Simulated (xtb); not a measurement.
xtb input:

```bash
xtb mol.xyz --gfn 2 --ohess tight --chrg -1 --uhf 0
```
mol.xyz:
```
5

F      1.97866169    -0.05580671    -0.19051753
B      0.58188183    -0.07588789    -0.13397737
N     -0.49805789    -0.65477882     0.67122097
C     -1.48308753     0.09462699     0.18566814
O     -0.54788850     0.68812458    -0.57450781
```

Q: What final total energy does it print?

A: -15.28494 Eh (GFN2-xTB).
